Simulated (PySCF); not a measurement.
Species: C₆H₂N₂O (charge -1 and doublet state).
Cartesian coordinates in Å at the GFN2-xTB level; atoms count from 1:
```
atom  x, y, z in Å
C1     3.9050    0.6782    1.2790
C2     2.7726    0.3330    0.9580
C3     1.5461    0.2037    0.4542
C4     0.3937   -0.0622    0.0840
C5    -0.8658   -0.2663   -0.3721
N6    -2.0325    0.1096    0.1997
C7    -2.9429   -0.3628   -0.6457
N8    -2.5017   -1.0054   -1.7013
O9    -1.1064   -0.9678   -1.5603
H10    4.8376    0.6140    1.7639
H11   -4.0003   -0.2316   -0.4855
```

Identity: `[H]/[C-]=[C]/C#Cc1ncno1` [radical] (charge -1).

The calculation used UKS B3LYP, pcH-1 on C H N O, non-relativistic, mean-field spin-orbit, GIAO (PySCF). Whether the extra electron is bound in the gas phase wasn't checked; a finite basis holds it in any case. A GFN2-xTB geometry isn't a minimum of the functional, and hyperfine couplings can be far from their values at a DFT geometry, by a factor of two or more for some ions and for spin on atoms past the first row. The SCF solution wasn't tested for stability.

Q: The isotropic 13C couplings are +56.7, -26.9, +20.2, -15.3, -12.4, +0.8 MHz. Assign them to C1; C2; C3; C4; C5; C7.

A: 
| site | a_iso (MHz) | ρ(0) (bohr⁻³) | position | distance from C1 (Å) | spin population | largest \|T\| (MHz) |
| --- | --- | --- | --- | --- | --- | --- |
| C1 | +56.7 | +0.0505 | largest spin population | 0.00 | +0.34 | 46.5 |
| C2 | -26.9 | -0.0239 | 1 bond from C1 | 1.23 | -0.06 | 9.6 |
| C3 | +20.2 | +0.0180 | a main spin site | 2.54 | +0.23 | 37.2 |
| C4 | -15.3 | -0.0136 | 1 bond from C3 | 3.78 | +0.04 | 17.3 |
| C5 | +0.8 | +0.0007 | 2 bonds from C3 | 5.14 | +0.14 | 28.8 |
| C7 | -12.4 | -0.0110 | 4 bonds from C3 | 7.19 | -0.06 | 10.2 |

Q: The isotropic 14N couplings are +7.5, +4.2 MHz. Assign them to N6; N8.

A: 
```csv
site,a_iso (MHz),ρ(0) (bohr⁻³),position,distance from C1 (Å),spin population,largest |T| (MHz)
N6,+4.2,+0.0129,3 bonds from C3,6.06,+0.11,12.4
N8,+7.5,+0.0231,4 bonds from C3,7.26,+0.16,17.3
```

Q: The isotropic 1H couplings are -3.9, +1.7 MHz. Assign them to H10; H11.

A: 
| site | a_iso (MHz) | ρ(0) (bohr⁻³) | position | distance from C1 (Å) | bound to | spin population there | largest \|T\| (MHz) |
| --- | --- | --- | --- | --- | --- | --- | --- |
| H10 | -3.9 | -0.0009 | 1 bond from C1 | 1.05 | C1 | +0.34 | 12.4 |
| H11 | +1.7 | +0.0004 | 5 bonds from C3 | 8.15 | C7 | -0.06 | 2.3 |

ρ(0) is the spin density at the nucleus and T the dipolar tensor. Largest spin populations (Mulliken): C1 (+0.34), C3 (+0.23), N8 (+0.16) and C5 (+0.14). Main spin sites, with 60 % or more of the largest population: C1, C3; positions count bonds from the nearest.

The SMILES `[H]/[C-]=[C]/C#Cc1ncno1` draws the unpaired electron on C2, whose computed spin population is only -0.06.

Cost: the PySCF run behind this (11 atoms in its input) took 56 s of wall time on one thread of Arm Neoverse V1, with a peak memory of 0.91 GiB. The host was shared with other jobs, which can slow a run.
